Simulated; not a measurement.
Total energies of Ni(tmeda)(SMe)2 (C₈H₂₂N₂NiS₂) from the program at PBE0-D4/def2-TZVP, gas phase (1 Eh = 27.2114 eV = 2625.5 kJ/mol). The reference geometry is relaxed at PBE-D4/def2-SVP.

```json
{"state": "charge 0 singlet", "geometry": "reference", "energy (Eh)": "-2731.54567"}
{"state": "charge 1 doublet", "geometry": "reference", "energy (Eh)": "-2731.30879"}
{"state": "charge 1 doublet", "geometry": "relaxed at PBE-D4/def2-SVP", "energy (Eh)": "-2731.32372"}
{"state": "charge -1 doublet", "geometry": "reference", "energy (Eh)": "-2731.55020"}
{"state": "charge 0 triplet", "geometry": "relaxed at PBE-D4/def2-SVP", "energy (Eh)": "-2731.52995"}
{"state": "free Ni atom (triplet)", "geometry": "–", "energy (Eh)": "-1508.03960"}
{"state": "free N atom (quartet)", "geometry": "–", "energy (Eh)": "-54.54382"}
{"state": "free C atom (triplet)", "geometry": "–", "energy (Eh)": "-37.80537"}
{"state": "free H atom (doublet)", "geometry": "–", "energy (Eh)": "-0.50104"}
{"state": "free S atom (triplet)", "geometry": "–", "energy (Eh)": "-397.97371"}
```

Single mean-field runs in def2-TZVP are fitted with def2-universal-jkfit.

Question: Work out the vertical ionisation energy to the doublet.

Answer: E(charge 1 doublet) − E(charge 0 singlet) = -2731.30879 − (-2731.54567) = 0.23688 Eh = 6.45 eV. For comparison, −ε of the highest occupied level is 4.90 eV at this level, 1.55 eV less.

Question: Work out the vertical electron affinity, to the doublet.

Answer: E(charge 0 singlet) − E(charge -1 doublet) = -2731.54567 − (-2731.55020) = 0.00453 Eh = 0.12 eV. The basis lacks diffuse functions, which makes affinities too small.

Question: Give the fundamental gap IE − EA, the Mulliken electronegativity (IE + EA)/2 and the hardness (IE − EA)/2.

Answer: From the values in Eh: IE − EA = 0.23688 − 0.00453 = 0.23235 Eh = 6.32 eV; (IE + EA)/2 = 3.28 eV; (IE − EA)/2 = 3.16 eV. The HOMO–LUMO gap of the same run is 4.07 eV, 2.25 eV smaller than the fundamental gap.

Question: How much does the charge 1 doublet relax, and what is the adiabatic ionisation energy?

Answer: Relaxation: -2731.30879 − (-2731.32372) = 0.01493 Eh = 0.41 eV. Adiabatic ionisation energy: 0.22195 Eh = 6.04 eV, without zero-point energy. 

Question: Which of the charge 0 states is lowest, and how far above it are the others?

Answer: The singlet. triplet: -2731.52995 − (-2731.54567) = 0.01572 Eh = 41.3 kJ/mol.

Question: What is the binding energy per atom against free atoms?

Answer: Atoms: 1 × (-1508.03960) + 2 × (-54.54382) + 8 × (-37.80537) + 22 × (-0.50104) + 2 × (-397.97371) = -2726.54050 Eh. Binding: -2726.54050 − (-2731.54567) = 5.00517 Eh = 136.20 eV, or 3.89 eV for each of 35 atoms (no zero-point energy, no counterpoise term).

The restricted singlet is unstable towards broken spin symmetry in Hartree–Fock (as tested in another run); at PBE0-D4/def2-TZVP this wasn't settled. At PBE0-D4/def2-TZVP the charge 1 doublet is spin-contaminated (final ⟨S²⟩ up to 0.85, 0.75 for a pure state). At PBE0-D4/def2-TZVP the relaxed charge 1 doublet is spin-contaminated (final ⟨S²⟩ up to 0.90, 0.75 for a pure state). At PBE0-D4/def2-TZVP the highest occupied level of the charge -1 doublet lies above zero (up to 1.05 eV). Energy differences disagree on whether the electron is bound (positive means bound): 0.12 eV (vertical, to the charge 0 singlet, at PBE0-D4/def2-TZVP), but -0.11 eV at PBE-D4/def2-TZVP.

Cost: 5 timed runs behind this (PBE0-D4/def2-TZVP single point; inputs of 35 atoms) took 7.5 to 30 s of wall time each (median 17 s), on one NVIDIA H100 GPU, with 2 threads of AMD EPYC 7R13. Launch command: `dft run in.yaml --threads 2 --pin off --events-out ev --progress --plain --max-ram 32768MiB --backend cuda --devices 0, --max-vram 18GiB`. The hosts and some GPUs were shared with other jobs. The program was a development build.
